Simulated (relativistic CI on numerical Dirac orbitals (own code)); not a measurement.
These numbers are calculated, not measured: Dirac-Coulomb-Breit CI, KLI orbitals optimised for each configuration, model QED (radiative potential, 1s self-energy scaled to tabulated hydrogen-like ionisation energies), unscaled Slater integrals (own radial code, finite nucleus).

The strongest absorption lines from the ground level of an ion, among the configurations computed and to levels below about 221 eV (vacuum wavelength in Å, gf): 58.032 (0.14), 66.432 (1.6), 67.857 (1), 69.341 (0.8), 69.822 (0.37), 70.508 (0.38), 72.296 (0.15), 73.145 (0.17).

**Question.** Which ion is it?
A. Rg XXXVIII
B. Db XXXII
C. Es XXVI
D. No XXIX

**Answer.** B. Db XXXII has 74 electrons and the ground level 5s²5p⁶5d⁶ ³F4; the strongest line goes to 5s²5p⁶5d⁵5f ³G°5. The pattern of lines fixes the number of electrons, and along that sequence the line energies rise steadily with the charge (about as its square where n changes within one kind of shell, about linearly where n is kept but much faster in heavy ions where fine structure, which grows about as Z⁴, sets the gap, and irregularly where shells cross), which fixes Z. Configurations outside the model, such as inner-shell arrays, can give stronger lines. At this charge energies of transitions that change n are usually good to better than 1 %, and those within a shell (Δn = 0) to a few per cent. Terms inside the open d or f shell come out 10 to 20 % too wide with unscaled integrals.

LS names give the leading component of a level, which can be under half, so a name can repeat, a term be missing and a line seem to break the LS rules.

Timing: the calculation behind this took 3.7 s (wall time) on one thread (processor not recorded).
